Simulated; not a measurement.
Saddle point of CH$_{5}$AlClN, singlet (CH₅AlClN ([CH3][Al]([NH2])[Cl]) → AlNHCl ([NH][Al][Cl]) + CH₄; bonds formed: C2–H4; bonds broken: Al1–C2, N3–H4), PBE0-D4/def2-TZVP structure:

| atom | x (Å) | y (Å) | z (Å) |
| --- | --- | --- | --- |
| Al1 | -0.8523 | -0.0936 | -0.7333 |
| C2 | 0.7217 | 0.6385 | 0.5464 |
| N3 | -0.5284 | -1.6608 | -0.2334 |
| H4 | 0.3806 | -0.5865 | 0.4164 |
| Cl5 | -1.7414 | 1.5089 | -1.7330 |
| H6 | 0.0879 | 1.3294 | 1.1095 |
| H7 | 1.2337 | 1.1717 | -0.2602 |
| H8 | 1.5061 | 0.3130 | 1.2345 |
| H9 | -0.8078 | -2.6208 | -0.3470 |

Energies are electronic, without zero-point energy. Barriers and step energies count from the start structure reached by relaxing down the imaginary mode; all methods use the PBE0-D4 structures, on which another method's saddle can fall below an end. Basis: def2-TZVPP, with def2-QZVPP for the basis limit; cores frozen in the correlated methods. B3LYP uses VWN-RPA correlation. Extrapolation: Hartree–Fock as exp(−7.88 √X), correlation as X^−2.97.

```
      method  barrier (eV)  step energy (eV)
       SPW92         2.831             2.837
      PBE-D4         2.992             2.737
     BLYP-D4             ?             2.680
   r2SCAN-D4             ?             2.919
      B97M-V         3.359             2.981
     PBE0-D4         3.277             3.017
    B3LYP-D4         3.329             2.927
  r2SCAN0-D4         3.380             3.111
    BHLYP-D4         3.651             3.216
CAM-B3LYP-D4             ?             3.100
     wB97X-V         3.476             3.132
     wB97M-V         3.406             3.042
      B2PLYP         3.330             2.922
    PBE-QIDH         3.399             3.096
  RPA on PBE         3.315             2.815
          HF         4.150             3.511
         MP2         3.280             2.900
        CCSD         3.536             3.078
     CCSD(T)         3.378             2.943
```

Q: Fill in the withheld barriers. (To be estimated.)

A: The calculation gives: CAM-B3LYP-D4 3.450; BLYP-D4 3.105; r2SCAN-D4 3.179 eV. Each is the energy of the saddle less that of the start structure, by the same method.

For comparison, the barrier by CCSD(T) at an estimated basis limit (MP2 extrapolated from triple and quadruple zeta, plus CCSD(T) − MP2 in triple zeta) is 3.361 eV.

The T1 diagnostic stays at or below 0.020.

Labels in which every atom is bracketed show which atoms are joined, not bond orders.

For scale, one of the runs: CCSD(T)/def2-TZVPP, 216 basis functions, launched by `dft run in.yaml --threads 4 --pin off --events-out ev --progress --plain --max-ram 9574MiB`. Hardware: 4 CPU threads of an Arm Neoverse V2, shared host. Wall time 45 s; peak host memory 3 GiB.
